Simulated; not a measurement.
Someone proposes this structure and relaxes it. Hf(OH)3 (intended: SMILES [OH][Hf]([OH])[OH]), torsions set: O2-Hf1-O4-H5 = 120 deg, O4-Hf1-O2-H3 = 0 deg.

```xyz
7

Hf    -0.0789    -0.1420     0.0888
O      1.4049    -0.2214    -1.0346
H      2.1380    -0.7985    -0.7876
O     -0.5826    -0.9347     1.6925
H     -0.7657    -0.3743     2.4552
O     -1.2012     1.0563    -0.7823
H     -0.9145     1.4147    -1.6321
```
Charge 0, spin multiplicity 2.

### Question
Does this structure survive relaxation with PBE0/def2-TZVP with def2 ECPs, unrestricted as run, and what comes out?

### Answer
After 11 energy evaluations the energy has fallen by 22.4 kcal/mol and the intended bonding survives, with three OH groups on Hf. The shape changes: the bent Hf–O–H units open to nearly linear (the non-bonded Hf1···H7 distance goes from 2.47 to 2.87 Å). The end point (C3h): minimum.

Final geometry:
Distances (Å): Hf1–O2 1.924, Hf1–O4 1.924, Hf1–O6 1.924, O2–H3 0.951, O4–H5 0.951, O6–H7 0.951; angles (°): O2–Hf1–O4 120.0, O2–Hf1–O6 120.0, O4–Hf1–O6 120.0, Hf1–O2–H3 170.5, Hf1–O4–H5 170.6, Hf1–O6–H7 170.6.

At the end point <S²> = 0.75. Spin–orbit coupling is left out, which matters for heavy atoms. The multiplicity was held at 2; other spin states were not compared, and one may lie lower. Bonds are judged by distance (1.2 times the sum of covalent radii, 1.32 for bridging hydrogen, 1.5 where pieces are held stiffly; atoms across a flat four-ring of two O, N, S or halogen bridges, and doubly bridged s-block atoms, are not joined).
